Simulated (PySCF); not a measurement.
Ga(F)2(OMe) (CH3F2GaO), SMILES C[O][Ga]([F])[F].

The structure is a stationary point at ωB97X-D3(BJ)/def2-SVP. The values are those of a single conformer.

Two levels are set side by side: TDA-PBE/def2-SVPD (PySCF) and TDA-LC-ωPBE/def2-SVPD (PySCF). Vertical, same geometry. The lowest singlet is HOMO→LUMO 100 % with PBE and HOMO→LUMO 86 % with the other functional; states are paired by order. Differences are taken from unrounded values.

| quantity | TDA-LC-ωPBE | TDA-PBE | TDA-PBE minus TDA-LC-ωPBE |
|---|---|---|---|
| lowest singlet excitation (eV) | 6.31 | 4.52 | -1.80 |
| lowest triplet excitation (TDA) (eV) | 5.80 | 4.18 | -1.63 |
| first bright state (f over 0.05) (eV) | 8.25 | 6.51 | -1.74 |
| its oscillator strength | 0.09 | 0.07 | -0.02 |

Functionals without exact exchange tend to place singlet excitations lower, as here. Differences between two approximate levels are no errors against the true value.

Rough cost on one machine, each run with all the roots and properties that it gave: TDA-LC-ωPBE against TDA-PBE about 2 times.
